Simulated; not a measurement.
The numbers below are computed, except where a source is named.
All-electron atom: Sg II in [Rn] 5f14 6d3 7s2 (the NIST ground configuration). Code: a radial shooting solver on a logarithmic mesh with Libxc functionals. Model: Dirac Kohn-Sham, LDA (Slater exchange, Perdew-Wang correlation), spin-unpolarised, spherical densities, point nucleus; open shells fill j = l - 1/2 first.

Radial electron density D(r) = 4 pi r^2 rho(r):

r (bohr)   D(r) (e/bohr)
0.0004731          23.44
0.0005551          28.20
0.0006463          33.53
0.0007584          40.08
0.0008829          47.30
0.001036           56.04
0.001206           65.48
0.001416           76.65
0.001648           88.38
0.001934           101.8
0.002251           115.2
0.002642           129.8
0.003076           143.4
0.003609           156.8
0.004235           168.3
0.004931           176.5
0.005786           181.5
0.006736           182.3
0.007905           178.9
0.009203           172.4
0.0108             164.1
0.01257            157.4
0.01475            154.6
0.01718            158.5
0.02016            170.1
0.02346            186.0
0.02754            202.6
0.03231            211.8
0.03762            209.3
0.04415            195.8
0.05139            180.7
0.06031            174.4
0.07021            183.6
0.08239            202.7
0.09592            213.2
0.1126             201.4
0.131              172.8
0.1538             147.5
0.1805             146.0
0.2101             159.2
0.2465             160.8
0.287              136.3
0.3368             96.87
0.3921             70.37
0.4601             62.48
0.5357             62.90
0.6286             58.56
0.7318             48.37
0.8588             36.37
0.9997             26.91
1.173              19.12
1.377              12.95
1.603              8.523
1.881              5.382
2.19               3.546
2.57               2.319
2.991              1.483
3.51              0.8202
4.087             0.3925
4.796             0.1433
5.583            0.04245
6.552           0.008623
7.627           0.001354
8.951          0.0001288

D(r) has 5 maxima, at r = 0.00642, 0.0336, 0.0967, 0.231, 0.527 bohr, and minima at 0.0146, 0.0594, 0.168, 0.468 bohr, inside which lie 2.18, 10.66, 30.37, 63.86 electrons.

Run time: the calculation behind this took 0.25 s of wall time on one thread (processor not recorded).
